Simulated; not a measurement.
One change: `CBO[SiH](N)F` becomes `N[SiH](O)F`.

PBE0-D4/def2-TZVP geometries, multiplicity 1. Each molecule was computed in one conformer, which needn't be the lowest.

| property | `CBO[SiH](N)F` |
| --- | --- |
| LUMO energy (B3LYP/def2-TZVPP) / eV | -0.29 |
| LUMO energy (PBE/def2-TZVPP) / eV | -1.07 |
| HOMO–LUMO gap (ωB97M-V/def2-TZVPP) / eV | 12.43 |
| size of the dipole moment (PBE/def2-TZVPP) / D | 1.86 |
| size of the dipole moment (ωB97M-V/def2-TZVPP) / D | 1.81 |
| HOMO–LUMO gap (PBE/def2-TZVPP) / eV | 5.57 |

Task: What does the change do to each property? (Best estimate.)

Result: Computed: 
```csv
property,`N[SiH](O)F`,shift
LUMO energy (B3LYP/def2-TZVPP) / eV,0.39,0.68
LUMO energy (PBE/def2-TZVPP) / eV,-0.08,0.99
HOMO–LUMO gap (ωB97M-V/def2-TZVPP) / eV,12.54,0.11
size of the dipole moment (PBE/def2-TZVPP) / D,2.51,0.65
size of the dipole moment (ωB97M-V/def2-TZVPP) / D,2.55,0.74
HOMO–LUMO gap (PBE/def2-TZVPP) / eV,6.38,0.81
```

With PBE0 the HOMO rises by 0.19 eV and the LUMO rises by 0.83 eV, so the gap widens by about 0.64 eV. PBE moves the HOMO by 0.19 eV and ωB97M-V by 0.22 eV. Dipoles are sizes alone; their direction can turn.

B3LYP here is the variant with VWN-RPA as its local correlation; programs differ in this.

Positive LUMOs are unbound, so they and the gaps depend on the basis.

Wall times of runs on species here (8 to 13 atoms): PBE0-D4/def2-TZVPP single point (2 runs), 2.2 s each on 2 threads, plus one NVIDIA H100 GPU for one of the runs; PBE0-D4/def2-TZVP vibrational analysis, 80 s on 2 threads. The processor was AMD EPYC 7R13. The hosts and some GPUs were shared, and the program was a development build.
